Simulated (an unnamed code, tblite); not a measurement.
Spin states of [Cu(dth)(H2O)2]2+ (C₄H₁₄CuO₂S₂²⁺), each relaxed with PBE-D4/def2-SVP in the unnamed code. Electronic energies in the gas phase.

The xTB rows come from tblite. LC-ωPBE has ω = 0.4 bohr⁻¹. Correlated methods freeze 25 core orbitals. The rows differ in basis, and correlated rows in double-zeta sets carry the largest basis error. In the quartet geometry the species has come apart into loosely held pieces.

Doublet geometry:

```xyz
23

Cu   -0.552    1.053   -0.288
S     0.796   -0.471   -1.442
C     2.446    0.287   -1.309
C     0.864   -1.897   -0.279
C     0.906   -1.484    1.180
S    -0.400   -0.268    1.635
C    -1.943   -1.233    1.572
H     3.167   -0.388   -1.813
H     2.392    1.243   -1.865
H     2.750    0.467   -0.261
H     1.750   -2.506   -0.558
H    -0.032   -2.501   -0.534
H     1.856   -0.985    1.462
H     0.791   -2.358    1.856
H    -2.050   -1.807    0.632
H    -2.768   -0.503    1.676
H    -1.948   -1.915    2.446
O    -1.958    2.211    0.640
H    -1.869    2.633    1.520
H    -2.715    2.648    0.197
O    -0.419    2.339   -1.867
H    -0.469    3.315   -1.794
H    -0.596    2.120   -2.805
```

Quartet geometry:

```xyz
23

Cu    1.274    0.690   -0.318
S     0.285   -1.389   -0.703
C     1.135   -2.418    0.512
C    -2.420   -1.873    0.148
C    -2.713   -0.918    1.099
S    -0.711    1.137    0.827
C    -1.580    2.178   -0.363
H     0.807   -3.469    0.379
H     2.227   -2.349    0.319
H     0.933   -2.081    1.550
H    -1.959   -2.834    0.435
H    -2.766   -1.776   -0.895
H    -2.446   -1.057    2.161
H    -3.357   -0.056    0.854
H    -1.802    1.630   -1.302
H    -0.931    3.048   -0.601
H    -2.521    2.538    0.100
O     1.920    2.618   -0.157
H     1.934    3.172    0.651
H     2.492    3.066   -0.815
O     3.059    0.108   -1.117
H     3.939    0.412   -0.812
H     3.203   -0.377   -1.955
```

Only these spin states were relaxed. The quartet has fallen apart into loose fragments. The quartet has other bonds than the doublet, so the gap mixes isomer and spin.

Q: Estimate which spin state lies lowest at each of these levels, and by how much: GFN1-xTB; GFN2-xTB; HF/def2-SVP; PBE-D4/def2-TZVP; r2SCAN-D4/def2-TZVP; PBE0-D4/def2-TZVP; CAM-B3LYP-D4/def2-TZVP; LC-ωPBE/def2-TZVP; MP2/def2-SVP.

A: 
```json
{"level": "GFN1-xTB", "quartet − doublet (kJ/mol)": "432.1", "lowest of these": "doublet"}
{"level": "GFN2-xTB", "quartet − doublet (kJ/mol)": "339.7", "lowest of these": "doublet"}
{"level": "HF/def2-SVP", "quartet − doublet (kJ/mol)": "278.4", "lowest of these": "doublet"}
{"level": "PBE-D4/def2-TZVP", "quartet − doublet (kJ/mol)": "310.6", "lowest of these": "doublet"}
{"level": "r2SCAN-D4/def2-TZVP", "quartet − doublet (kJ/mol)": "310.8", "lowest of these": "doublet"}
{"level": "PBE0-D4/def2-TZVP", "quartet − doublet (kJ/mol)": "340.6", "lowest of these": "doublet"}
{"level": "CAM-B3LYP-D4/def2-TZVP", "quartet − doublet (kJ/mol)": "328.9", "lowest of these": "doublet"}
{"level": "LC-ωPBE/def2-TZVP", "quartet − doublet (kJ/mol)": "376.5", "lowest of these": "doublet"}
{"level": "MP2/def2-SVP", "quartet − doublet (kJ/mol)": "363.5", "lowest of these": "doublet"}
```

Change of the quartet − doublet gap on mixing in exact exchange, in kJ/mol: PBE to PBE0 (25 % exact exchange) 30.0. The xTB methods have no spin-polarisation term.

```json
{"state": "doublet", "donor atoms": "4", "mean metal–ligand distance (Å)": "2.191", "range (Å)": "2.04–2.34", "Mulliken spin on the metal (PBE0)": "0.45"}
{"state": "quartet", "donor atoms": "4", "mean metal–ligand distance (Å)": "2.187", "range (Å)": "2.04–2.33", "Mulliken spin on the metal (PBE0)": "0.41"}
```

⟨S²⟩ at PBE0-D4/def2-TZVP: doublet 0.76 (pure 0.75), quartet 3.77 (pure 3.75). The unpaired electrons of the quartet sit mostly on the ligands.

Timing (inputs of 23 atoms), wall time on Intel Xeon Platinum 8488C: PBE-D4/def2-TZVP single point in the unnamed code (2 runs), 12 to 15 s each on 4 threads; r2SCAN-D4/def2-TZVP single point in the unnamed code (2 runs), 26 to 27 s each on 4 threads; PBE0-D4/def2-TZVP single point in the unnamed code (2 runs), 46 to 57 s each on 4 threads; CAM-B3LYP-D4/def2-TZVP single point in the unnamed code (2 runs), 52 to 58 s each on 4 threads; PBE-D4/def2-SVP relaxation in the unnamed code (2 runs), 78 to 90 s each on 4 threads. The hosts were shared, and the unnamed code was a development build.
